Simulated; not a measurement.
Reactions of `BC[SiH2]CF`.

Program: an electronic-structure code. Geometries: PBE0-D4/def2-TZVP. ΔE: electronic, gas phase. CCSD(T)/CBS is the MP2 limit (def2-TZVPP, def2-QZVPP) plus CCSD(T) − MP2 in def2-TZVPP, frozen cores. This one scheme is used for every species. Functionals use def2-TZVPP. def2 core potentials past Kr. For As, I, Sn outer-core shells are correlated without core-valence functions, which leaves a few kJ/mol of doubt a bond. Scalar relativity is left out up to krypton. Each species was taken in one conformer, which may not be the lowest.

```csv
reaction,PBE-D4 (kJ/mol),HF/CBS(def2) (kJ/mol),MP2/CBS(def2) (kJ/mol)
`BC[SiH2]CF` + H–F → `FC[SiH2]CF` + BH₃,143,111,159
`BC[SiH2]CF` + `OC(F)Cl` → `BOC(F)Cl` + `C[SiH2]CF`,-98,-117,-105
`BC[SiH2]CF` + `CBS` → `BSBC` + `C[SiH2]CF`,-51,-56,-56
`BC[SiH2]CF` + `[CH3][SnH3]` → `B[CH2][SnH2][CH3]` + `FC[SiH3]`,2,12,-10
`BC[SiH2]CF` + `OC[AsH2]` → `B[AsH]CO` + `C[SiH2]CF`,-5,-5,-10
`BC[SiH2]CF` + HI → `FC[SiH2]I` + `BC`,-66,-80,-78
`BC[SiH2]CF` + H₂S → `BC[SiH2]S` + `CF`,-75,-82,-84
```

**Question.** Give the CCSD(T)/CBS values in the same order. (An estimate is asked.)

**Answer.** Computed: 147, -106, -53, -6, -9, -71, -78 kJ/mol.

Largest T1 diagnostic: 0.013, for `B[AsH]CO`.

Wall times of runs on species here (2 to 13 atoms): PBE-D4/def2-TZVPP single point (20 runs), 0.2 to 4.1 s each; PBE0-D4/def2-TZVP vibrational analysis (17 runs), 1.2 s to 3.4 min each. They ran on 2 to 4 threads of various Arm Neoverse and Intel Xeon processors (where recorded). Some hosts were shared with other jobs. The program was a development build.
